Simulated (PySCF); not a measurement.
Spin states of AtC

Unrestricted PBE0; basis At cc-pVDZ-PP with ECP60, C cc-pVDZ; scalar-relativistic core potentials; PySCF 2.14. Outer shells of the fragments: At 5d10 6s2 6p5; C 2s2 2p2.

Followed along the bond (rough minima from three points):

| 2Ms+1 | unpaired | ⟨S²⟩ at the start | R at minimum (Å) | Te (eV) |
| --- | --- | --- | --- | --- |
| 2 | π ↑ | 0.76 | 2.16 | 0.00 |
| 4 | σ ↑, π ↑↑ | 3.75 | 2.16 | 1.51 |

Solutions found at the starting distance of 2.135 Å, counted from the lowest of them; the search is not exhaustive and high or unbound solutions are not listed, so other states can lie among these:

```
2Ms+1   unpaired   term  E (eV)  ⟨S²⟩  ⟨Lz²⟩  μ (D)
    2        π ↑     ²Π    0.00  0.76   1.01  -1.91
    4  σ ↑, π ↑↑    ⁴Σ⁻    1.51  3.75   0.00  -1.57
    2  σ ↑, π ↑↓  mixed    2.53  1.76   2.01  -2.12
    2  σ ↓, π ↑↑  mixed    2.57  1.78   0.00  -2.30
    4      π ↑↑↑     ⁴Π    2.82  3.76   1.00  -4.10
    2      π ↑↑↓  mixed    3.26  1.76   3.01  -4.08
    2        σ ↑  mixed    3.82  0.76   2.00  -2.53
    4  σ ↑↑, π ↑     ⁴Π    4.62  3.79   1.01   0.10
    4  σ ↑, π ↑↑  mixed    5.37  3.76   2.01  -1.98
    4  σ ↑, π ↑↑  mixed    5.65  3.76   2.01  -1.72
```

A term symbol is given only where ⟨S²⟩ and ⟨Lz²⟩ are close to those of a pure state; real π, δ and φ orbitals otherwise mix terms. A positive dipole means At(−)C(+).

These are scalar-relativistic numbers at best; spin–orbit coupling would shift them, the dissociation energy most. Counting both spins, an empty level lies below a filled one in some of these solutions, because spin and occupation are held.

Timing: the PySCF run behind this (2 atoms in its input) took 4.9 s (wall time) on one thread of Arm Neoverse V1. The host was shared, so the time is rough.
